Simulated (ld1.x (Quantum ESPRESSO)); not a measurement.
## actinium (Ac) ultrasoft: all-electron and pseudo phase curves

```
Element                 : Ac
Generator               : ld1.x (Quantum ESPRESSO) 7.5
Type                    : ultrasoft
Functional              : PBE
Relativity              : scalar-relativistic
Frozen core             : [Xe] 4f14 5d10
Valence charge          : 11
Reference configuration : 5f0 6s2 6p6 6d1 7s1.5 7p0.5
Partial waves           : 6s (bound): rcut 2.30, rcutus 2.70 bohr; 7s (bound): rcut 2.30, rcutus 2.70 bohr; 6p (bound): rcut 3.05, rcutus 3.80 bohr; 7p (bound): rcut 3.05, rcutus 3.80 bohr; 6d (bound): rcut 2.15, rcutus 2.85 bohr; 6d channel at 5.05 Ry: rcut 2.15, rcutus 2.85 bohr; 5f (bound, empty): rcut 1.35, rcutus 1.90 bohr; 5f channel at 0.7 Ry: rcut 1.35, rcutus 1.90 bohr
Local potential         : all-electron potential smoothed inside 2.30 bohr (lloc = -1)
Core correction         : a·sin(br)/r model core, default radius (core density twice the valence density)
Augmentation charge     : PSQ, inside the norm-conserving radii
```

The phase is arctan(r·u′/u) with u = r·R(r), unwrapped; energies in Ry, scanned from -5 to 5 Ry. A pole is an energy at which the radial function vanishes at the test radius. The pseudo phase is shifted by a multiple of π to meet the all-electron one at the reference energy, and phase errors are pseudo minus all-electron; the curves can meet again beyond the range given. Levels narrower than the energy grid can be missing from the lists of poles. n/a: not evaluated, since a narrow level or a reset projector energy made the automatic matching unsafe.

Task: For each channel, where are the poles, and over which energies does the pseudopotential scatter like the atom?

Result:

| channel | radius (bohr) | reference energy (Ry) | poles, all-electron | poles, pseudo | unbroken range about the reference energy with phases within 0.05 rad | phase error 1 Ry above the reference energy (rad) |
| --- | --- | --- | --- | --- | --- | --- |
| s | 4.08 | -0.32 | 0.61, 4.65 | 0.61, 3.45 | n/a | n/a |
| p | 4.08 | -0.11 | -1.49, 1.57 | -1.47, -1.29, 1.09 | -1.0 to 0.1 | -0.099 |
| d | 4.08 | -0.20 | 0.15, 3.15 | 0.15, 3.13 | below 1.3 | -0.004 |
| f | 4.08 | -0.04 | 0.03, 2.10 | 0.03, 2.10 | the whole range | -0.000 |

The ghost test of this file was not conclusive. Its overlap operator is not positive definite in a basis up to 400 Ry (lowest eigenvalue p -0.35), so the file is unfit for use: the generalised eigenproblem breaks down once the basis is large enough, and its test numbers describe a broken file.

Phases in the p channel:

```json
{"E (Ry)": "-5.00", "all-electron": "1.455", "pseudo": "4.599"}
{"E (Ry)": "-4.48", "all-electron": "1.448", "pseudo": "4.592"}
{"E (Ry)": "-3.96", "all-electron": "1.439", "pseudo": "4.584"}
{"E (Ry)": "-3.44", "all-electron": "1.427", "pseudo": "4.574"}
{"E (Ry)": "-2.92", "all-electron": "1.412", "pseudo": "4.561"}
{"E (Ry)": "-2.40", "all-electron": "1.388", "pseudo": "4.542"}
{"E (Ry)": "-1.88", "all-electron": "1.334", "pseudo": "4.507"}
{"E (Ry)": "-1.36", "all-electron": "-1.718", "pseudo": "-1.549"}
{"E (Ry)": "-0.84", "all-electron": "-1.844", "pseudo": "-1.879"}
{"E (Ry)": "-0.32", "all-electron": "-2.041", "pseudo": "-2.048"}
{"E (Ry)": "0.20", "all-electron": "-3.237", "pseudo": "-3.349"}
{"E (Ry)": "0.72", "all-electron": "-4.451", "pseudo": "-4.557"}
{"E (Ry)": "1.24", "all-electron": "-4.652", "pseudo": "-4.751"}
{"E (Ry)": "1.76", "all-electron": "-4.741", "pseudo": "-4.874"}
{"E (Ry)": "2.28", "all-electron": "-4.816", "pseudo": "-5.070"}
{"E (Ry)": "2.80", "all-electron": "-4.931", "pseudo": "-5.904"}
{"E (Ry)": "3.32", "all-electron": "-5.378", "pseudo": "-7.337"}
{"E (Ry)": "3.84", "all-electron": "-7.351", "pseudo": "-7.620"}
{"E (Ry)": "4.36", "all-electron": "-7.681", "pseudo": "-7.718"}
{"E (Ry)": "4.88", "all-electron": "-7.772", "pseudo": "-7.769"}
```

Time and hardware: the run behind this took 2.3 s of wall time on one thread (processor not recorded).
